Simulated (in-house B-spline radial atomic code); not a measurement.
Orbital energies and mean radii along the 27-electron series, configuration [Ar] 3d9. The effective charge is n√(-2ε), a non-relativistic measure. Computed with a radial B-spline atomic code at the basis-set limit: Dirac-Hartree-Fock, average of the configuration, finite nuclei.

| ion | Z | energy of 3p3/2 (Eh) | mean radius of 3p3/2 (bohr) | energy of 2p1/2 (Eh) | mean radius of 2p1/2 (bohr) | effective charge of 3p3/2 |
| --- | --- | --- | --- | --- | --- | --- |
| Eu36+ | 63 | -107.69 | 0.24336 | -339.31 | 0.078891 | 44.028 |
| Gd37+ | 64 | ? | ? | ? | ? | ? |
| Tb38+ | 65 | -117.96 | 0.23379 | -368.63 | 0.075727 | 46.079 |
| Dy39+ | 66 | -123.27 | 0.22927 | -383.84 | 0.074214 | 47.105 |
| Ho40+ | 67 | -128.7 | 0.22491 | -399.43 | 0.072746 | 48.132 |
| Er41+ | 68 | -134.25 | 0.22071 | -415.4 | 0.071319 | 49.158 |
| Tm42+ | 69 | -139.92 | 0.21665 | -431.75 | 0.069931 | 50.186 |
| Yb43+ | 70 | -145.71 | 0.21273 | -448.5 | 0.068581 | 51.213 |
| Lu44+ | 71 | -151.62 | 0.20895 | -465.65 | 0.067267 | 52.241 |
| Hf45+ | 72 | ? | ? | ? | ? | ? |
| Ta46+ | 73 | -163.8 | 0.20174 | -501.17 | 0.064739 | 54.298 |
| W47+ | 74 | -170.07 | 0.19831 | -519.55 | 0.063523 | 55.328 |
| Re48+ | 75 | -176.46 | 0.19499 | -538.37 | 0.062336 | 56.358 |
| Os49+ | 76 | -182.97 | 0.19177 | -557.62 | 0.061178 | 57.388 |
| Ir50+ | 77 | -189.6 | 0.18865 | -577.31 | 0.060047 | 58.42 |
| Pt51+ | 78 | ? | ? | ? | ? | ? |
| Au52+ | 79 | -203.24 | 0.18269 | -618.07 | 0.057862 | 60.484 |
| Hg53+ | 80 | -210.24 | 0.17983 | -639.15 | 0.056806 | 61.517 |
| Tl54+ | 81 | -217.37 | 0.17706 | -660.71 | 0.055773 | 62.551 |
| Pb55+ | 82 | -224.62 | 0.17437 | -682.77 | 0.054762 | 63.585 |
| Bi56+ | 83 | -231.99 | 0.17175 | -705.32 | 0.053771 | 64.62 |
| Po57+ | 84 | -239.49 | 0.1692 | -728.39 | 0.052801 | 65.656 |

Q: Fill in the row of Gd37+.

A: energy of 3p3/2 (Eh): -112.77; mean radius of 3p3/2 (bohr): 0.23848; energy of 2p1/2 (Eh): -353.78; mean radius of 2p1/2 (bohr): 0.077285; effective charge of 3p3/2: 45.053.

Q: Fill in the row of Hf45+.

A: energy of 3p3/2 (Eh): -157.65; mean radius of 3p3/2 (bohr): 0.20528; energy of 2p1/2 (Eh): -483.2; mean radius of 2p1/2 (bohr): 0.065987; effective charge of 3p3/2: 53.27.

Q: Fill in the row of Pt51+.

A: energy of 3p3/2 (Eh): -196.36; mean radius of 3p3/2 (bohr): 0.18563; energy of 2p1/2 (Eh): -597.46; mean radius of 2p1/2 (bohr): 0.058942; effective charge of 3p3/2: 59.451.

Q: How does the screening of 3p3/2 change?

A: Z less the effective charge goes from 18.97 at Z = 63 to 18.34 at Z = 84; as the effective charge is taken from the energy by the non-relativistic formula, relativistic binding enters this too.

Cost: 22 timed runs behind this needed 0.43 to 1.1 s of wall time each (median 0.6 s), on one thread (processor not recorded).
